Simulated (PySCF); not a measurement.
**ECD: `InChI=1S/C4H8O2SSi/c5-2-6-4-3(8)1-7-4/h2-4H,1H2,8H3/t3-,4+/m1/s1`**

Molfile (atoms numbered from 1):
```
C4H8O2SSi
     RDKit          3D

 16 16  0  0  0  0  0  0  0  0999 V2000
    3.1648   -0.1670   -1.2058 O   0  0  0  0  0  0  0  0  0  0  0  0
    2.6420    0.5231   -0.3864 C   0  0  0  0  0  0  0  0  0  0  0  0
    1.3962    0.4217    0.0612 O   0  0  0  0  0  0  0  0  0  0  0  0
    0.5721   -0.6103   -0.4368 C   0  0  1  0  0  0  0  0  0  0  0  0
    0.3137   -1.9835    0.7530 S   0  0  0  0  0  0  0  0  0  0  0  0
   -1.3895   -1.4596    0.3347 C   0  0  0  0  0  0  0  0  0  0  0  0
   -0.8967   -0.2164   -0.4084 C   0  0  1  0  0  0  0  0  0  0  0  0
   -1.1130    1.4019    0.5861 Si  0  0  0  0  0  4  0  0  0  0  0  0
    3.1229    1.3754    0.1211 H   0  0  0  0  0  0  0  0  0  0  0  0
    0.9780   -0.9843   -1.3816 H   0  0  0  0  0  0  0  0  0  0  0  0
   -1.9976   -1.2840    1.2192 H   0  0  0  0  0  0  0  0  0  0  0  0
   -1.8666   -2.2063   -0.2982 H   0  0  0  0  0  0  0  0  0  0  0  0
   -1.3241   -0.1229   -1.4088 H   0  0  0  0  0  0  0  0  0  0  0  0
   -2.5648    1.5770    0.6945 H   0  0  0  0  0  0  0  0  0  0  0  0
   -0.5341    1.2484    1.9152 H   0  0  0  0  0  0  0  0  0  0  0  0
   -0.5110    2.4957   -0.1704 H   0  0  0  0  0  0  0  0  0  0  0  0
  1  2  2  0
  2  3  1  0
  3  4  1  0
  4  5  1  0
  5  6  1  0
  6  7  1  0
  7  8  1  0
  7  4  1  0
  2  9  1  0
  4 10  1  6
  6 11  1  0
  6 12  1  0
  7 13  1  6
  8 14  1  0
  8 15  1  0
  8 16  1  0
M  END
```

Computed with PySCF, TDDFT PBE0/def2-SVPD circular dichroism and optical rotation, one conformer, gas phase. Geometry: GFN2-xTB.

The molecule is flexible and this is one conformer; a measurement averages over conformers. States above about 6.9 eV (minus the energy of the highest occupied orbital) lie near or above the ionisation threshold and depend on the basis.

What are the CIP labels of the stereocentres?

C4 S, C7 R.

List the lowest 16 singlet excitations with oscillator and rotatory strengths.

Rotatory strengths R in 10⁻⁴⁰ esu² cm², velocity form and length form (origin at the centre of mass); f in length form.
```csv
state,E (eV),λ (nm),f,R (velocity),R (length),main
1,4.59,270,0.0004,+3.5,+2.9,"HOMO→LUMO 0.84, HOMO→LUMO+1 0.14"
2,5.51,225,0.004,-5.9,-4.6,"HOMO→LUMO+1 0.74, HOMO→LUMO 0.12"
3,5.93,209,0.006,-1.1,-2.0,"HOMO−2→LUMO 0.53, HOMO−2→LUMO+1 0.23"
4,6.13,202,0.017,-11.0,-10.2,HOMO→LUMO+2 0.93
5,6.48,191,0.018,+1.3,+1.3,"HOMO→LUMO+5 0.53, HOMO→LUMO+4 0.30"
6,6.53,190,0.057,+2.9,+2.4,HOMO−1→LUMO 0.75
7,6.66,186,0.018,+2.0,+2.0,"HOMO→LUMO+4 0.50, HOMO→LUMO+3 0.23"
8,6.77,183,0.005,-12.1,-10.0,"HOMO→LUMO+3 0.70, HOMO→LUMO+4 0.13"
9,7.13,174,0.020,+10.7,+11.0,"HOMO−3→LUMO 0.42, HOMO−2→LUMO 0.25"
10,7.18,173,0.015,+6.9,+7.1,"HOMO→LUMO+6 0.58, HOMO→LUMO+7 0.36"
11,7.23,171,0.040,+15.9,+15.2,"HOMO−1→LUMO+1 0.81, HOMO−1→LUMO 0.09"
12,7.31,170,0.0009,-2.3,-2.5,"HOMO→LUMO+7 0.51, HOMO→LUMO+6 0.38"
13,7.39,168,0.006,+13.2,+13.0,"HOMO−2→LUMO+1 0.43, HOMO−3→LUMO 0.38"
14,7.65,162,0.002,-7.2,-6.2,HOMO−1→LUMO+2 0.91
15,7.76,160,0.017,+3.5,+2.9,HOMO→LUMO+8 0.80
16,7.82,159,0.001,+4.3,+3.5,HOMO→LUMO+9 0.83
```

Among the states computed, the strongest CD band (largest |R|) is state 11. The largest dissymmetry factor in size, g = 4R/(D+G), with D and G the electric and magnetic dipole strengths, is +0.051 for state 1 (velocity form, f = 0.0005), among bands with |R| over 0.5. The mirror image has the same energies and oscillator strengths and all R with the opposite sign.

Timing: a run of the PySCF calculation behind this (16 atoms in its input) took 90 s on one thread of Intel Xeon 6975P-C, with a peak memory of 1 GiB. The host was shared with other jobs.
